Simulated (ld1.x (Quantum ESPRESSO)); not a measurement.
neodymium (Nd): PAW pseudisation with PBEsol, fully relativistic reference atom.

Input for ld1.x (Quantum ESPRESSO) 7.5:

```
&input
   title='Nd', zed=60., rel=2, dft='PBESOL', iswitch=3,
   config='[Xe] 4f3 5d1 6s2 6p0', rel_dist='average',
   nld=7, rlderiv=3.65, eminld=-5.0, emaxld=5.0, deld=0.02
 /
 &inputp
   pseudotype=3, lpaw=.true., tm=.true., lloc=-1, rcloc=2.95,
   nlcc=.true., rcore=1.35,
   which_augfun='PSQ', rmatch_augfun_nc=.true.,
   file_pseudopw='Nd.UPF', file_wfcaegen='ae.wfc', file_wfcncgen='nc.wfc', file_beta='beta', file_chi='chi', file_wfcusgen='us.wfc'
 /
8
5S  1  0   2.00   0.00  2.25  2.65  0.0
6S  2  0   2.00   0.00  2.25  2.65  0.0
5P  2  1   6.00   0.00  2.95  3.35  0.0
6P  3  1   0.00   0.00  2.95  3.35  0.0
5D  3  2   1.00   0.00  2.20  2.45  0.0
5D  3  2   0.00   0.15  2.20  2.45  0.0
4F  4  3   3.00   0.00  1.15  1.40  0.0
4F  4  3   0.00   0.45  1.15  1.40  0.0
 &test
   configts(1)='4f3 5s2 5p6 5d1 6s2 6p0'
 /
```

Command:

```bash
ld1.x < Nd.in > Nd.out
```

Output (shortened: banner, matrices, multipoles, cross overlaps and the repeated all-electron block are left out):

```
Program LD1 v.7.5
     --------------------------- All-electron run ----------------------------

     Nd
     dirac relativistic calculation

     atomic number is 60.00
     dft =PBESOL   lsd =0 sic =0 latt =0  beta=0.20 tr2=1.0E-14
     Exchange-correlation= PBESOL
                           (   1   4  10   8   0   0   0)
     mesh =1257 r(mesh) = 100.04854 a.u. xmin = -7.00 dx = 0.01250
     1 Ry =  13.60569312 eV, c = 137.03599908

     n l j   nl                  e(Ry)          e(Ha)          e(eV)
     Spin orbit split results
     1 0 0.5 1S 1( 2.00)     -3186.1735     -1593.0867    -43350.0985
     2 0 0.5 2S 1( 2.00)      -515.5405      -257.7703     -7014.2861
     2 1 0.5 2P 1( 2.00)      -487.7828      -243.8914     -6636.6237
     2 1 1.5 2P 1( 4.00)      -449.5869      -224.7935     -6116.9417
     3 0 0.5 3S 1( 2.00)      -112.2727       -56.1364     -1527.5480
     3 1 0.5 3P 1( 2.00)      -100.4202       -50.2101     -1366.2867
     3 1 1.5 3P 1( 4.00)       -92.7983       -46.3991     -1262.5849
     4 0 0.5 4S 1( 2.00)       -22.7115       -11.3557      -309.0057
     4 1 0.5 4P 1( 2.00)       -18.2352        -9.1176      -248.1021
     4 1 1.5 4P 1( 4.00)       -16.5692        -8.2846      -225.4360
     3 2 1.5 3D 1( 4.00)       -72.1461       -36.0730      -981.5971
     3 2 2.5 3D 1( 6.00)       -70.4984       -35.2492      -959.1802
     5 0 0.5 5S 1( 2.00)        -3.2091        -1.6046       -43.6623
     5 1 0.5 5P 1( 2.00)        -1.9806        -0.9903       -26.9470
     5 1 1.5 5P 1( 4.00)        -1.7410        -0.8705       -23.6880
     4 2 1.5 4D 1( 4.00)        -9.2056        -4.6028      -125.2491
     4 2 2.5 4D 1( 6.00)        -8.9097        -4.4548      -121.2225
     4 3 2.5 4F 1( 1.29)        -0.5286        -0.2643        -7.1921
     4 3 3.5 4F 1( 1.71)        -0.4952        -0.2476        -6.7373
     5 2 1.5 5D 1( 0.40)        -0.2262        -0.1131        -3.0777
     5 2 2.5 5D 1( 0.60)        -0.2095        -0.1048        -2.8505
     6 0 0.5 6S 1( 2.00)        -0.2862        -0.1431        -3.8936
     6 1 0.5 6P 1( 0.00)        -0.1083        -0.0542        -1.4736
     6 1 1.5 6P 1( 0.00)        -0.0931        -0.0465        -1.2664
     Averaged results
     1 0     1S 1( 2.00)     -3186.1735     -1593.0867    -43350.0985
     2 0     2S 1( 2.00)      -515.5405      -257.7703     -7014.2861
     2 1     2P 1( 6.00)      -462.3189      -231.1594     -6290.1691
     3 0     3S 1( 2.00)      -112.2727       -56.1364     -1527.5480
     3 1     3P 1( 6.00)       -95.3389       -47.6695     -1297.1522
     4 0     4S 1( 2.00)       -22.7115       -11.3557      -309.0057
     4 1     4P 1( 6.00)       -17.1245        -8.5623      -232.9914
     3 2     3D 1(10.00)       -71.1575       -35.5787      -968.1470
     5 0     5S 1( 2.00)        -3.2091        -1.6046       -43.6623
     5 1     5P 1( 6.00)        -1.8209        -0.9104       -24.7744
     4 2     4D 1(10.00)        -9.0281        -4.5140      -122.8331
     4 3     4F 1( 3.00)        -0.5095        -0.2548        -6.9322
     5 2     5D 1( 1.00)        -0.2162        -0.1081        -2.9414
     6 0     6S 1( 2.00)        -0.2862        -0.1431        -3.8936
     6 1     6P 1( 0.00)        -0.0982        -0.0491        -1.3355

     final scf error:  6.2E-15 reached in  31 iterations

     Etot =  -19252.580277 Ry,   -9626.290138 Ha, -261944.699070 eV

     Ekin =   20763.451374 Ry,   10381.725687 Ha,  282501.147566 eV
     Encl =  -47025.000059 Ry,  -23512.500029 Ha, -639807.719905 eV
     Eh   =    7447.407346 Ry,    3723.703673 Ha,  101327.138912 eV
     Exc  =    -438.438938 Ry,    -219.219469 Ha,   -5965.265643 eV

     normalization and overlap integrals

     s(1S/1S) =  1.000000  <r> =   0.0236  <r2> =    0.0008  r(max) =   0.0151
     s(2S/2S) =  1.000000  <r> =   0.1005  <r2> =    0.0120  r(max) =   0.0857
     s(2P/2P) =  1.000000  <r> =   0.0842  <r2> =    0.0088  r(max) =   0.0651
     s(2P/2P) =  1.000000  <r> =   0.0907  <r2> =    0.0100  r(max) =   0.0702
     s(3S/3S) =  1.000000  <r> =   0.2661  <r2> =    0.0810  r(max) =   0.2449
     s(3P/3P) =  1.000000  <r> =   0.2558  <r2> =    0.0760  r(max) =   0.2301
     s(3P/3P) =  1.000000  <r> =   0.2682  <r2> =    0.0834  r(max) =   0.2419
     s(4S/4S) =  1.000000  <r> =   0.6064  <r2> =    0.4152  r(max) =   0.5659
     s(4P/4P) =  1.000000  <r> =   0.6225  <r2> =    0.4409  r(max) =   0.5730
     s(4P/4P) =  1.000000  <r> =   0.6505  <r2> =    0.4812  r(max) =   0.5949
     s(3D/3D) =  1.000000  <r> =   0.2395  <r2> =    0.0677  r(max) =   0.1956
     s(3D/3D) =  1.000000  <r> =   0.2434  <r2> =    0.0697  r(max) =   0.1980
     s(5S/5S) =  1.000000  <r> =   1.4482  <r2> =    2.3576  r(max) =   1.3076
     s(5P/5P) =  1.000000  <r> =   1.6248  <r2> =    2.9946  r(max) =   1.4271
     s(5P/5P) =  1.000000  <r> =   1.7121  <r2> =    3.3279  r(max) =   1.5003
     s(4D/4D) =  1.000000  <r> =   0.6978  <r2> =    0.5648  r(max) =   0.6100
     s(4D/4D) =  1.000000  <r> =   0.7077  <r2> =    0.5809  r(max) =   0.6176
     s(4F/4F) =  1.000000  <r> =   0.9935  <r2> =    1.3021  r(max) =   0.6493
     s(4F/4F) =  1.000000  <r> =   1.0056  <r2> =    1.3382  r(max) =   0.6493
     s(5D/5D) =  1.000000  <r> =   2.8421  <r2> =    9.8290  r(max) =   2.0506
     s(5D/5D) =  1.000000  <r> =   2.9226  <r2> =   10.4130  r(max) =   2.1026
     s(6S/6S) =  1.000000  <r> =   4.1960  <r2> =   19.9430  r(max) =   3.5990
     s(6P/6P) =  1.000000  <r> =   5.5286  <r2> =   35.1344  r(max) =   4.5638
     s(6P/6P) =  1.000000  <r> =   5.8465  <r2> =   39.3261  r(max) =   4.7978

     ------------------------ End of All-electron run ------------------------

     --------------------- Generating PAW atomic setup --------------------

      Generating local potential from pseudized AE potential:
      Matching radius rcloc =   2.9500

      Local pseudo, rcloc= 2.947 Estimated cut-off energy=     2.84 Ry

      Computing core charge for nlcc:

       r > 1.36 : true rho core
       r < 1.36 : rho core = a sin(br)/r    a=   3.17  b=   2.07

      Integrated core pseudo-charge :   2.46

     Fully relativistic calculation: |psi|^2

     Wfc 5S LC norm =  0.99976850 SC norm =  0.00023149 missing  0.00000001
     Speed at rcutus      0.330 a.u.,  v/c =  0.002408,  (v/c)^2 = -0.00000580

     Wfc 6S LC norm =  0.99997277 SC norm =  0.00002570 missing  0.00000153
     Speed at rcutus      0.428 a.u.,  v/c =  0.003122,  (v/c)^2 =  0.00000974

     Wfc 5P LC norm =  0.99981565 SC norm =  0.00018433 missing  0.00000002
     Speed at rcutus      0.174 a.u.,  v/c =  0.001269,  (v/c)^2 = -0.00000161

     Wfc 5P LC norm =  0.99983290 SC norm =  0.00016702 missing  0.00000007
     Speed at rcutus      0.190 a.u.,  v/c =  0.001383,  (v/c)^2 = -0.00000191

     Wfc 6P LC norm =  0.99998495 SC norm =  0.00001484 missing  0.00000021
     Speed at rcutus      0.305 a.u.,  v/c =  0.002222,  (v/c)^2 =  0.00000494

     Wfc 6P LC norm =  0.99998644 SC norm =  0.00001142 missing  0.00000214
     Speed at rcutus      0.275 a.u.,  v/c =  0.002006,  (v/c)^2 =  0.00000402

     Wfc 5D LC norm =  0.99993569 SC norm =  0.00006429 missing  0.00000002
     Speed at rcutus      0.672 a.u.,  v/c =  0.004902,  (v/c)^2 =  0.00002403

     Wfc 5D LC norm =  0.99993906 SC norm =  0.00005886 missing  0.00000208
     Speed at rcutus      0.672 a.u.,  v/c =  0.004902,  (v/c)^2 =  0.00002403

     Wfc 4F LC norm =  0.99959192 SC norm =  0.00040808 missing  0.00000000
     Speed at rcutus      1.406 a.u.,  v/c =  0.010260,  (v/c)^2 =  0.00010527

     Wfc 4F LC norm =  0.99959853 SC norm =  0.00040142 missing  0.00000005
     Speed at rcutus      1.421 a.u.,  v/c =  0.010368,  (v/c)^2 =  0.00010749
      Wfc-us  5S rcutus= 2.666  Estimated cut-off energy=     8.06 Ry
      Wfc-us  6S rcutus= 2.666  Estimated cut-off energy=    16.41 Ry
      Wfc-us  5P rcutus= 3.339  Estimated cut-off energy=     8.04 Ry
      Wfc-us  5P rcutus= 3.339  Estimated cut-off energy=     7.95 Ry
      Wfc-us  6P rcutus= 3.339  Estimated cut-off energy=    15.05 Ry
      Wfc-us  6P rcutus= 3.339  Estimated cut-off energy=    14.92 Ry
      Wfc-us  5D rcutus= 2.474  Estimated cut-off energy=    18.46 Ry
      Wfc-us  5D rcutus= 2.474  Estimated cut-off energy=    18.42 Ry
      Wfc-us  5D rcutus= 2.474  Estimated cut-off energy=    19.49 Ry
      Wfc-us  5D rcutus= 2.474  Estimated cut-off energy=    19.35 Ry
      Wfc-us  4F rcutus= 1.392  Estimated cut-off energy=    81.71 Ry
      Wfc-us  4F rcutus= 1.392  Estimated cut-off energy=    81.65 Ry
      Wfc-us  4F rcutus= 1.392  Estimated cut-off energy=    96.37 Ry
      Wfc-us  4F rcutus= 1.392  Estimated cut-off energy=    94.93 Ry

     Required augmentation: PSQ   radius:    3.350000

     Q pseudized with Bessel functions
     Expected ecutrho=     437.9957 due to l1=  3   l2=  3

     Estimated PAW energy = -531.658019 Ryd

     ------------------- End of pseudopotential generation -------------------

     Computing logarithmic derivative in   3.66719
     Computing logarithmic derivative in   3.66719
     Computing the partial wave expansion
     R is outside the sphere for l=    0 j= 0.50
     R is outside the sphere for l=    0 j= 0.50
     R is outside the sphere for l=    1 j= 0.50
     R is outside the sphere for l=    1 j= 0.50
     R is outside the sphere for l=    1 j= 1.50
     R is outside the sphere for l=    1 j= 1.50
     R is outside the sphere for l=    2 j= 1.50
     R is outside the sphere for l=    2 j= 1.50
     R is outside the sphere for l=    2 j= 2.50
     R is outside the sphere for l=    2 j= 2.50
     R is outside the sphere for l=    3 j= 2.50
     R is outside the sphere for l=    3 j= 2.50
     R is outside the sphere for l=    3 j= 3.50
     R is outside the sphere for l=    3 j= 3.50

     ---------------------- Testing the pseudopotential ----------------------

     Nd
     dirac relativistic calculation

     atomic number is 60.00   valence charge is 14.00
     dft = SLA  PW   PSX  PSC   lsd =0 sic =0 latt =0  beta=0.20 tr2=1.0E-14
     mesh =1257 r(mesh) = 100.04854 xmin = -7.00 dx = 0.01250

     n l  j  nl             e AE (Ry)       e PS (Ry)    De AE-PS (Ry)
     4 3 2.5 4F   1( 1.29)       -0.52861       -0.52861        0.00000
     4 3 3.5 4F   1( 1.71)       -0.49519       -0.49519        0.00000
     1 0 0.5 5S   1( 2.00)       -3.20912       -3.20912        0.00000
     2 1 0.5 5P   1( 2.00)       -1.98057       -1.98057        0.00000
     2 1 1.5 5P   1( 4.00)       -1.74104       -1.74104        0.00000
     3 2 1.5 5D   1( 0.40)       -0.22621       -0.22621       -0.00000
     3 2 2.5 5D   1( 0.60)       -0.20951       -0.20951        0.00000
     2 0 0.5 6S   1( 2.00)       -0.28617       -0.28618        0.00000
     3 1 0.5 6P   1( 0.00)       -0.10831       -0.10831       -0.00000
     3 1 1.5 6P   1( 0.00)       -0.09308       -0.09308        0.00000

     eps = 2.7E-15  iter = 53

     Etot =  -19252.580277 Ry,   -9626.290138 Ha, -261944.699070 eV
     Etotps =  -531.658017 Ry,    -265.829009 Ha,   -7233.575826 eV

     Ekin =     217.719610 Ry,     108.859805 Ha,    2962.226197 eV
     Encl =    -408.959764 Ry,    -204.479882 Ha,   -5564.181046 eV
     Ehrt =      98.021073 Ry,      49.010536 Ha,    1333.644636 eV
     Ecxc =    -438.438936 Ry,    -219.219468 Ha,   -5965.265614 eV
     (Ecc =      -2.519306 Ry,      -1.259653 Ha,     -34.276899 eV)

     ---------------------- End of pseudopotential test ----------------------
```

Generation and configuration tests took about 3 s on one core of a shared server CPU.

Transferability test of the new file with ld1.x, input:

```
&input
   title='Nd', zed=60., rel=2, dft='PBESOL', iswitch=2,
   config='[Xe] 4f3 5d1 6s2 6p0', rel_dist='average'
 /
 &test
   file_pseudo='Nd.UPF', nconf=8,
   configts(1)='4f3 5s2 5p6 5d1 6s2 6p0',
   configts(2)='4f4 5s2 5p6 5d0 6s2 6p0',
   configts(3)='4f4 5s2 5p6 5d0 6s1 6p0',
   configts(4)='4f4 5s2 5p6 5d0 6s0 6p0',
   configts(5)='4f3 5s2 5p6 5d0 6s2 6p0',
   configts(6)='4f3 5s2 5p6 5d0 6s0 6p0',
   configts(7)='4f5 5s2 5p6 5d0 6s0 6p0',
   configts(8)='4f4 5s1 5p6 5d0 6s2 6p0'
 /
```

```bash
ld1.x < Nd.test.in > Nd.test.out
```

Pseudopotential blocks of its output, shortened (energy terms left out):

```
     ---------------------- Testing the pseudopotential ----------------------

     n l  j  nl             e AE (Ry)       e PS (Ry)    De AE-PS (Ry)
     4 3 2.5 4F   1( 1.29)       -0.52861       -0.52861        0.00000
     4 3 3.5 4F   1( 1.71)       -0.49519       -0.49519        0.00000
     1 0 0.5 5S   1( 2.00)       -3.20912       -3.20912        0.00000
     2 1 0.5 5P   1( 2.00)       -1.98057       -1.98057        0.00000
     2 1 1.5 5P   1( 4.00)       -1.74104       -1.74104        0.00000
     3 2 1.5 5D   1( 0.40)       -0.22621       -0.22621       -0.00000
     3 2 2.5 5D   1( 0.60)       -0.20951       -0.20951        0.00000
     2 0 0.5 6S   1( 2.00)       -0.28617       -0.28618        0.00000
     3 1 0.5 6P   1( 0.00)       -0.10831       -0.10831       -0.00000
     3 1 1.5 6P   1( 0.00)       -0.09308       -0.09308        0.00000

     eps = 9.7E-15  iter = 89

     Etot =  -19252.580277 Ry,   -9626.290138 Ha, -261944.699069 eV
     Etotps =  -531.658017 Ry,    -265.829009 Ha,   -7233.575826 eV

     ---------------------- End of pseudopotential test ----------------------
```

The test run then stopped with an error in new_paw_hamiltonian: “negative rho”.
